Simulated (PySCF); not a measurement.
A series of derivatives of CO[SiH]1CC=C1F

Parent skeleton `[CH3:1][O:2][SiH:3]1[CH2:4][CH:5]=[C:6]1[F:7]`; one hydrogen on atom 5 is replaced by X. Hydrogens on one atom are averaged.

[PySCF: structure optimised with GFN2-xTB; GIAO PBE0/pcSseg-1 shieldings; averaged over atoms made equivalent by symmetry, fast rotation or ring inversion; single conformer; isolated molecule; non-relativistic]

Chemical shifts δ = σref − σ; TMS for ¹³C (σ = 186.93 ppm) and ²⁹Si (σ = 349.16 ppm) and ¹H (σ = 31.72 ppm); H2O for ¹⁷O (σ = 336.08 ppm); ¹⁹F (σ = 170.95 ppm) against CFCl3, all at this level.

**Question.** Order these by the shift of F7, most shielded first.
A. X = isopropenyl
B. X = vinyl
C. X = C2H5
D. X = OC2H5

**Answer.** D (-144.2 ppm), C (-102.2 ppm), B (-91.1 ppm), A (-87.9 ppm).

Unscaled 19F shifts against computed CFCl3 carry errors that often reach 10 to 50 ppm. Experimental scales use liquid or dissolved standards, which lie at an offset from isolated H2O (liquid H2O: subtract about 36 ppm).

Cost: 4 timed runs behind this (PBE0/pcSseg-1 NMR shielding; inputs of 18 to 21 atoms) took 42 to 72 s of wall time each, on one thread of Arm Neoverse N1 or Arm Neoverse V1. The hosts were shared with other jobs.
